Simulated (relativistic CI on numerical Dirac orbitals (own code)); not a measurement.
Level scheme of Fr49+

These numbers are calculated, not measured: Dirac-Coulomb-Breit CI, orbitals from a KLI potential per configuration, QED by a radiative potential, unscaled Slater integrals (own radial code, finite nucleus).

CI space (outside the closed core [Ar] 3d10): 4s²4p⁶4d², 4s²4p⁶4d4f, 4s²4p⁵4d³, 4s²4p⁵4d²4f, 4s4p⁶4d³, 4s4p⁶4d²4f, 4s²4p⁶4d5s, 4s²4p⁶4f5s, 4s²4p⁶4d5p, 4s²4p⁶4f², 4s²4p⁵4f³, 4s4p⁶4f³, 4s²4p⁶4f5p, 4s²4p⁵4f²5p, 4s4p⁶4f²5p. Double excitations out of closed p, d and f shells are left out; levels of such configurations are missing from the list, as are those of other unlisted configurations, and high levels can miss mixing partners.

The lowest level is 4s²4p⁶4d² ³F2, with 72 % of that term; Hund's rules for 4s²4p⁶4d² give ³F with J = 2, in agreement.

```tsv
No.	Configuration	Term	J	E (eV)	%	Next component (%)	Landé g
1	4s²4p⁶4d²	³F	2	0.000	72	24 ¹D	0.769
2	4s²4p⁶4d²	³P	0	11.548	69	31 ¹S	
3	4s²4p⁶4d²	³F	3	42.898	99	1 4s²4p⁵4d²4f ³F	1.077
4	4s²4p⁶4d²	³P	2	47.959	50	28 ¹D	1.171
5	4s²4p⁶4d²	³P	1	49.840	99	1 4s²4p⁵4d²4f ³P	1.495
6	4s²4p⁶4d²	¹G	4	49.974	71	28 ³F	1.063
7	4s²4p⁶4d²	³F	4	89.943	72	28 ¹G	1.174
8	4s²4p⁶4d²	¹D	2	93.955	47	46 ³P	1.206
9	4s²4p⁶4d²	¹S	0	106.679	69	31 ³P	
10	4s²4p⁵4d³	³D°	2	207.659	27	19 ⁵F°	1.098
11	4s²4p⁵4d³	⁵D°	1	210.556	28	21 ³P°	1.010
12	4s²4p⁵4d³	⁵D°	0	212.414	49	44 ³P°	
13	4s²4p⁵4d³	³F°	3	214.084	25	17 ³G°	1.063
14	4s²4p⁵4d³	⁵F°	3	245.008	37	25 ⁵D°	1.283
15	4s²4p⁵4d³	⁵S°	2	248.203	29	22 ³P°	1.563
16	4s²4p⁵4d³	⁵G°	4	248.603	32	24 ⁵F°	1.196
17	4s²4p⁵4d³	⁵D°	2	251.238	38	37 ³F°	1.069
18	4s²4p⁵4d³	⁵D°	1	252.106	40	35 ³D°	0.978
19	4s²4p⁵4d³	³G°	5	253.329	32	31 ³H°	1.150
20	4s²4p⁵4d³	³P°	0	253.750	40	37 ⁵D°	
21	4s²4p⁵4d³	³G°	3	253.791	44	24 ³F°	1.018
22	4s²4p⁵4d³	³F°	4	253.992	30	19 ³H°	1.095
23	4s²4p⁵4d³	³H°	6	254.402	43	25 ³I°	1.114
24	4s²4p⁵4d³	³G°	4	258.365	33	21 ³F°	1.096
25	4s²4p⁵4d³	³D°	2	259.127	32	24 ¹D°	1.201
26	4s²4p⁵4d³	³S°	1	259.251	33	26 ³P°	1.624
27	4s²4p⁵4d³	³G°	3	259.826	26	21 ³F°	1.152
28	4s²4p⁵4d³	³G°	5	263.769	32	30 ¹H°	1.076
29	4s²4p⁵4d³	³G°	3	266.935	48	22 4s²4p⁶4d4f ³G°	0.838
30	4s²4p⁵4d³	³F°	4	267.828	36	24 ⁵D°	1.209
```

Energies count from the lowest computed level; ° marks odd parity.

The mean weight of the leading LS term, summed over parents, in these 30 levels is 46 %, and that of the leading jj configuration (from the same eigenvectors) 96 %, so jj coupling describes them better and the LS labels are nominal.

At this charge energies of transitions that change n are usually good to better than 1 %, and those within a shell (Δn = 0) to a few per cent.

LS names give the leading component of a level, which can be under half, so a name can repeat, a term be missing and a line seem to break the LS rules.

The calculation behind this needed 1.1 s (wall time) on one thread of Arm Neoverse V2. The host was shared, so the time is rough.
